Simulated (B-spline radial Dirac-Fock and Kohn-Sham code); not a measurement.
Auger decay of the 3d3/2 hole in Pa³⁺

System: Pa³⁺ in the configuration [Rn] 5f2, inside a Watson sphere of charge -3 and radius 3 Å (a model of the Madelung potential; inside it an electron's potential energy is raised by 14.4 eV).

Level of theory: one-electron (LDA, Dirac) transition rates at Dirac-Fock energies; an atomic code on a B-spline grid. Kinetic energies are configuration averages from the vacuum level; the two-hole energies are estimated from single-hole states.

```
transition  kinetic energy (eV)  width (meV)  share (%)
   M4-M5O4                29.71          179        5.2
   M4-N1N4               1413.8          103        3.0
   M4-N3N4               1794.3          178        5.2
   M4-N4N4               2054.5          167        4.8
   M4-N4N5               2094.2          327        9.4
   M4-N4N6               2440.9          205        5.9
   M4-N4N7               2447.6          241        7.0
   M4-N5N6               2478.2          242        7.0
   M4-N6N6               2822.0          238        6.9
   M4-N6N7               2831.0          684       19.8
```

The listed channels hold 74 % of the non-radiative rate. Summed by principal shells, of 3.46 eV in all: MNN 78.2 %, MNO 13.3 %, MMO 6.7 %, MOO 0.7 %, MNP 0.7 %, MMP 0.3 %.

Values without a named source are computed, but for edge energies of neutral atoms, which are taken from tables.
